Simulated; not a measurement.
PBE exchange is replaced step by step with exact exchange (0 % is PBE, 25 % PBE0; no dispersion term), basis def2-TZVP. System: the cluster V₂C₂. Total charge 0; singlet. Geometry: PBE0-D4/def2-SVP.

Geometry of the singlet:

```xyz
4

V     0.750   -1.492   -0.295
V    -0.750    1.492    0.296
C     0.226    0.240   -0.639
C    -0.226   -0.240    0.639
```

At PBE-D4/def2-TZVP, PBE0-D4/def2-TZVP the restricted singlet is unstable: a solution with broken spin symmetry lies lower. At PBE-D4/def2-TZVP an occupied level of the charge 0 singlet lies above an empty one (by up to 0.04 eV), so this SCF solution is probably not the lowest. The restricted singlet is unstable towards broken spin symmetry at other levels; at PBE with 5 % exact exchange/def2-TZVP, PBE with 10 % exact exchange/def2-TZVP, PBE with 15 % exact exchange/def2-TZVP, PBE with 35 % exact exchange/def2-TZVP and others this wasn't settled. The geometry of the singlet was relaxed on an unsound state (restricted singlet, unstable towards broken spin symmetry at other levels and untested here). At PBE0-D4/def2-TZVP a triplet of charge 0 lies 3.13 eV below the restricted singlet, each at its own geometry. That triplet is doubtful there (⟨S²⟩ 4.22, where a pure state has 2.00). The structure comes from a short search, and lower isomers may exist.

```tsv
exact exchange (%)	HOMO (eV)	LUMO (eV)	gap (eV)
0	-3.50	-3.54	-0.04
5	-3.63	-3.23	0.39
10	-3.71	-2.85	0.86
15	-3.75	-2.51	1.24
25	-3.83	-2.23	1.61
50	-4.26	-1.71	2.55
```

(1) Estimate the row for 35 %.

Results:

(1) 
```json
{"exact exchange (%)": "35", "HOMO (eV)": "-3.98", "LUMO (eV)": "-2.01", "gap (eV)": "1.97"}
```

Run times: 7 timed runs behind this (inputs of 4 atoms) needed 4.6 to 8.5 s of wall time each (median 6.5 s), on 4 threads of Arm Neoverse V1. For example: PBE-D4/def2-TZVP single point, 4.6 s; PBE0-D4/def2-TZVP single point, 8 s. Launch command: `dft run in.yaml --threads 4 --pin off --events-out ev --progress --plain --max-ram 3916MiB`. This isn't a like-for-like benchmark. The hosts were shared, so the times are rough. The program was a development build.
